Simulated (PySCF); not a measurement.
# Am: ionisation energy

Am [Rn] 5f7 7s2 (8S) → Am⁺ [Rn] 5f7 7s1 (9S), as a difference of total energies. Computed with PySCF 2.14 in cc-pVTZ-X2C (11s10p8d6f3g1h, 161 functions), with the spin-free X2C one-electron Hamiltonian (Gaussian nucleus). Correlated levels: valence: [Xe] 4f14 5d10 frozen; valence and next inner shell: [Kr] 4d10 4f14 frozen. The calculations carry no spin-orbit coupling.

```
                                method  ionisation energy (eV)
                                   UHF                   4.785
                                   LDA                   6.084
                                   PBE                   5.795
                                  PBE0                   5.685
                                r2SCAN                   5.447
                         MP2 (valence)                   5.893
                     SCS-MP2 (valence)                   5.991
    MP2 (valence and next inner shell)                   5.939
SCS-MP2 (valence and next inner shell)                   6.003
```

Question: How much does correlation contribute at MP2 (valence and next inner shell)?

Answer: 5.939 − (4.785) = 1.154 eV, measured against UHF.

For comparison: 5.974 eV (measured; NIST Atomic Spectra Database, ionization energies).
